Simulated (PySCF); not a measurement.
Computed with TPSSh-D3(BJ)/def2-TZVP // TPSS-D3(BJ)/def2-SVP (PySCF). Gas-phase values, no solvent. 

Reference species: [Zr(CH3)4] (neutral, multiplicity 1).

| Property | Result |
|---|---|
| LUMO | -1.29 eV |
| coordination number | 4 |

Changed species: [Ta(=O)(CH3)3] (M = Ta, oxo; the reference has M = Zr).

**Question.** What does the change do to the LUMO and coordination number?

**Answer.** the LUMO drops by 0.50 eV, to -1.79 eV; the coordination number stays essentially unchanged.
